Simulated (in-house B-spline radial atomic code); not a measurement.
**Binding energies in Cf²⁺**

NIST's tabulated ground configuration is [Rn] 5f10; each binding energy is the energy of the ion with one electron taken from that subshell, relaxed, less that of the parent. Level of theory: Dirac-Kohn-Sham LDA VWN5, spherical fractional occupations, Fermi nucleus of rms radius 5.84348 fm; calculated with a B-spline radial code for spherical atoms. Energies include first-order Breit, QED and recoil terms.

| subshell | X-ray name | binding energy (eV) | -ε (eV) | relaxation (eV) |
| --- | --- | --- | --- | --- |
| 1s | K | 135061 | 135024.4 | -856.6 |
| 2s | L1 | 25891.6 | 25856.2 | -165.4 |
| 2p1/2 | L2 | 25122.1 | 25030.9 | -219.9 |
| 2p3/2 | L3 | 19863.9 | 19770.6 | -162.3 |
| 3s | M1 | 6686.8 | 6666.3 | -48.8 |
| 3p1/2 | M2 | 6305.9 | 6280.1 | -53.6 |
| 3p3/2 | M3 | 5078.2 | 5048.2 | -44.3 |
| 3d3/2 | M4 | 4477.9 | 4433.8 | -54.3 |
| 3d5/2 | M5 | 4237.6 | 4193.3 | -51.3 |
| 4s | N1 | 1781.6 | 1768.1 | -20.7 |
| 4p1/2 | N2 | 1603.1 | 1588.9 | -21.0 |
| 4p3/2 | N3 | 1272.8 | 1257.4 | -18.5 |
| 4d3/2 | N4 | 989.1 | 972.1 | -18.8 |
| 4d5/2 | N5 | 929.8 | 912.5 | -18.2 |
| 4f5/2 | N6 | 555.6 | 536.3 | -19.3 |
| 4f7/2 | N7 | 539.4 | 519.9 | -19.0 |
| 5s | O1 | 422.1 | 413.7 | -10.3 |
| 5p1/2 | O2 | 348.8 | 340.3 | -10.0 |
| 5p3/2 | O3 | 264.1 | 255.5 | -9.2 |
| 5d3/2 | O4 | 156.2 | 147.7 | -8.7 |
| 5d5/2 | O5 | 143.6 | 135.1 | -8.5 |
| 6s | P1 | 76.93 | 70.45 | -6.83 |
| 6p1/2 | P2 | 55.05 | 48.83 | -6.47 |
| 6p3/2 | P3 | 41.54 | 35.75 | -5.87 |
| 5f | - | 25.59 | 18.41 | -7.06 |

Relaxation = -ε minus the binding energy without Breit, QED and recoil terms. With a density functional, K lines can miss by some tenths of a per cent, more in light atoms. For a density functional the relaxation so defined is negative, because -ε of a Kohn-Sham level is smaller than the binding energy.

Emission lines follow as differences of binding energies, with λ = 12398.42 eV·Å / E:

| line | holes | energy (eV) | wavelength (Å) |
| --- | --- | --- | --- |
| K-L3 | 1s → 2p3/2 | 115196.7 | 0.10763 |
| K-L2 | 1s → 2p1/2 | 109938.5 | 0.11278 |
| K-M3 | 1s → 3p3/2 | 129982.4 | 0.095385 |
| L3-M5 | 2p3/2 → 3d5/2 | 15626.3 | 0.79343 |
| L2-M4 | 2p1/2 → 3d3/2 | 20644.2 | 0.60058 |
| L1-M3 | 2s → 3p3/2 | 20813.4 | 0.59569 |
| L3-M1 | 2p3/2 → 3s | 13177.1 | 0.94091 |
| L2-N4 | 2p1/2 → 4d3/2 | 24133.0 | 0.51375 |
| M5-N7 | 3d5/2 → 4f7/2 | 3698.2 | 3.3526 |
| M4-N6 | 3d3/2 → 4f5/2 | 3922.3 | 3.161 |

(1) What screening constant σ does Moseley's law, E = (3/4)·13.6057 eV·(Z - σ)², need for K-L3?

Moseley's non-relativistic formula needs a falling, then negative, screening constant for heavy elements, because relativity binds the 1s electron more strongly than the formula allows.

(2) What does it cost to remove both a 4f5/2 and a 5p3/2 electron?

(3) What does it cost to remove both a 4s and a 4d3/2 electron?

(4) What does it cost to remove both a 3s and a 5s electron?

Results:

(1) σ = -8.25.

(2) 842.03 eV, which is 22.28 eV more than the two single binding energies together.

(3) 2811.7 eV, which is 40.95 eV more than the two single binding energies together.

(4) 7134.8 eV, which is 25.93 eV more than the two single binding energies together.

Timing: 37 timed runs behind this took 2 to 3.3 s of wall time each (median 2.1 s), on one thread (processor not recorded).
